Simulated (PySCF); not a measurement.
Telling isomers of C$_{3}$H$_{12}$Si$_{4}$ apart by NMR

Calculated, not measured (PySCF 2.14): coordinates at the GFN2-xTB level, NMR shieldings at PBE0/pcSseg-1/GIAO. Isolated molecule, no relativistic terms, one conformer, rapidly exchanging positions averaged.

References, each an isolated molecule treated in the same way: TMS for ¹H, ¹³C. Where no couplings were computed, multiplicities follow the n + 1 count of equivalent neighbours, and m marks all less simple cases (inequivalent or close neighbours, rings, F or P nearby). Shifts are as computed. Against solution values, carbons near 30 ppm lie about +3 ppm off and those near 130 ppm about +5 ppm. Of 1211 compounds with measured shifts, 218 miss one by over three times the rms of a fit or turn the order of signals round; such compounds aren't used in these exercises.

(1) Tabulate the signals of `C=C[Si@@H]1[SiH2][SiH2][Si@@H]1C`, `C/C=C/[SiH]1[SiH2][SiH2][SiH2]1`, `C/C=C\[SiH]1[SiH2][SiH2][SiH2]1` and their relative energies.

(2) What is the quickest way to tell C=C[Si@@H]1[SiH2][SiH2][Si@@H]1C from C/C=C\[SiH]1[SiH2][SiH2][SiH2]1?

(3) What is the quickest way to tell C=C[Si@@H]1[SiH2][SiH2][Si@@H]1C from C/C=C/[SiH]1[SiH2][SiH2][SiH2]1?

(4) What is the quickest way to tell C/C=C/[SiH]1[SiH2][SiH2][SiH2]1 from C/C=C\[SiH]1[SiH2][SiH2][SiH2]1?

Answers

(1) 
| SMILES | carbon types | δC | δH | E rel. (kcal/mol) |
| --- | --- | --- | --- | --- |
| C=C[Si@@H]1[SiH2][SiH2][Si@@H]1C | 1×CH 1×CH2 1×CH3 | 146.1, 140.5, -6.6 | 6.68 (m, 1H), 6.65 (m, 1H), 6.15 (m, 1H), 5.01 (m, 1H), 4.84 (m, 1H), 4.15 (m, 1H), 4.11 (m, 1H), 4.08 (m, 1H), 3.99 (m, 1H), 0.33 (d, 3H) | 0.0 |
| C/C=C/[SiH]1[SiH2][SiH2][SiH2]1 | 2×CH 1×CH3 | 153.4, 129.0, 27.0 | 6.46 (m, 1H), 6.01 (m, 1H), 5.04 (m, 1H), 4.18 (m, 2H), 4.14 (m, 1H), 4.13 (m, 2H), 4.06 (m, 1H), 2.00 (d, 3H) | 2.6 |
| C/C=C\[SiH]1[SiH2][SiH2][SiH2]1 | 2×CH 1×CH3 | 157.2, 127.4, 29.0 | 6.94 (m, 1H), 5.97 (m, 1H), 4.97 (m, 1H), 4.26 (m, 1H), 4.24 (m, 2H), 4.18 (m, 2H), 4.12 (m, 1H), 1.99 (d, 3H) | 3.7 |

Energies are electronic energies at PBE0/pcSseg-1 on these geometries, without zero-point or thermal terms, each for the one conformer computed, which needn't be the lowest.

(2) Both give the same number of carbon signals, but DEPT or the intensities differ. The first has a terminal =CH2 carbon at 146.1 ppm, the second an allylic methyl carbon (CH3) at 29.0 ppm. Their most deshielded carbons lie at 146.1 and 157.2 ppm.

(3) Both give the same number of carbon signals, but DEPT or the intensities differ. The first has a terminal =CH2 carbon at 146.1 ppm, the second an allylic methyl carbon (CH3) at 27.0 ppm. Their most deshielded carbons lie at 146.1 and 153.4 ppm.

(4) Both give the same number of carbon signals, with the same numbers of each carbon type, so the positions decide. The first has an alkene CH at 153.4 ppm, the second an alkene CH at 157.2 ppm. In the proton spectra the most deshielded non-exchanging signals are 6.46 (m, 1H) and 6.94 (m, 1H).

Time and hardware: 3 timed runs behind this (PBE0/pcSseg-1 NMR shielding; inputs of 19 atoms) needed 59 to 79 s of wall time each, on one thread of Arm Neoverse V1. The hosts were shared, so the times are rough.
